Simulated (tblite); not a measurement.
Species: C₄H₇ClF₂O₂S.
Structure used (GFN2-xTB), in Å, numbered top down from 1:
```xyz
17
C4H7ClF2O2S angstrom
C      2.4714   -0.8235   -0.3320
C      1.3997    0.2513   -0.4491
C      0.0603   -0.2512    0.1049
C     -1.0247    0.7788    0.0063
F     -1.3326    1.1519   -1.2444
F     -0.8014    1.8973    0.7115
S     -2.5771    0.0285    0.7131
O     -2.9644   -1.0583   -0.1218
O     -2.3613   -0.2123    2.1000
Cl    -3.9448    1.4947    0.5270
H      2.1857   -1.7103   -0.8920
H      2.6229   -1.1040    0.7072
H      3.4135   -0.4565   -0.7290
H      1.7030    1.1417    0.1044
H      1.2696    0.5305   -1.4960
H     -0.2803   -1.1294   -0.4475
H      0.1535   -0.5173    1.1598
```

Computed values, GFN2-xTB/tblite, gas phase, harmonic and unscaled. This tight-binding method is rough: wavenumbers can miss measured ones by several per cent, in bad cases by 10 to 20. One conformer, not necessarily the lowest.

Harmonic wavenumbers (cm⁻¹): 31.1, 60.0, 67.2, 81.4, 142.8, 143.1, 231.2, 232.3, 253.9, 297.0, 311.2, 321.7, 332.3, 397.6, 489.0, 517.8, 530.8, 756.8, 782.1, 887.0, 896.1, 956.3, 1012.4, 1091.6, 1118.2, 1149.3, 1162.0, 1205.3, 1219.8, 1266.1, 1274.7, 1300.5, 1348.1, 1416.7, 1440.9, 1484.2, 1496.4, 1497.0, 2987.0, 2994.1, 2999.6, 3004.5, 3046.5, 3048.1, 3058.5.

A = 1934, B = 599.6, C = 555.5 MHz; mass 191.982 u (most abundant isotopes); point group Cs, symmetry number 1.

**Question.** What is the zero-point energy?

**Answer.** Half the sum of the wavenumbers: 25170 cm⁻¹ = 71.97 kcal/mol.

**Question.** Entropy at 350 K, 1 bar (ideal gas, RRHO, classical rotation)?

**Answer.** Translation 42.48, rotation 31.07, vibration 44.76: S = 118.3 cal/(mol K).

**Question.** And Cp and H(350 K) − H(0)?

**Answer.** Cp = 46.72 cal/(mol K), of which vibrations give 38.77 (their classical limit is 45 R = 89.4); H(350 K) − H(0) = 10.45 kcal/mol without the zero-point energy, 7.67 from vibrations.

**Question.** Which modes carry the vibrational entropy at 350 K?

**Answer.** 31.1 cm⁻¹: 6.08; 60.0 cm⁻¹: 4.77; 67.2 cm⁻¹: 4.55; 81.4 cm⁻¹: 4.17; 142.8 cm⁻¹: 3.07; 143.1 cm⁻¹: 3.07 cal/(mol K); the other 39 give 19.05 together.

**Question.** Blend soft modes into free rotors: weight 1/[1 + (100 cm⁻¹/ν̃)⁴] for the oscillator and the rest for a rotor with moment μB/(μ + B), μ = h/(8π²ν), B = 10⁻⁴⁴ kg m². What vibrational entropy results?

**Answer.** 40.02 cal/(mol K) in place of 44.76, which changes −T·S at 350 K by +1.66 kcal/mol.

**Question.** What must be added to the electronic energy to get the Gibbs energy at 350 K and 1 bar?

**Answer.** ZPE + [H(350 K) − H(0)] − T·S = 71.97 + 10.45 − 41.41 = 41.01 kcal/mol.

**Question.** How do the functions run with temperature in this model?

**Answer.** 
| T (K) | S (cal/(mol K)) | Cp (cal/(mol K)) | H − H(0) (kcal/mol) | G − H(0) (kcal/mol) | ln q(vib) |
| --- | --- | --- | --- | --- | --- |
| 150 | 87.1 | 28.9 | 2.83 | -10.23 | 4.69 |
| 250 | 104.1 | 38.2 | 6.20 | -19.82 | 8.23 |
| 298.15 | 111.2 | 42.4 | 8.14 | -25.01 | 9.83 |
| 400 | 124.8 | 50.7 | 12.89 | -37.04 | 13.05 |
| 600 | 147.9 | 63.3 | 24.37 | -64.38 | 18.83 |
| 900 | 176.0 | 74.9 | 45.26 | -113.13 | 26.47 |

q(vib) and H(0) count from the zero-point level.

Hindered rotation and anharmonicity are outside this model. Other conformers, if any are populated, would add a mixing term that is left out.

Run time: the GFN2-xTB harmonic vibrations run behind this (17 atoms in its input) took 1.3 s of wall time on one thread of Arm Neoverse N1. The host was shared, so the time is rough.
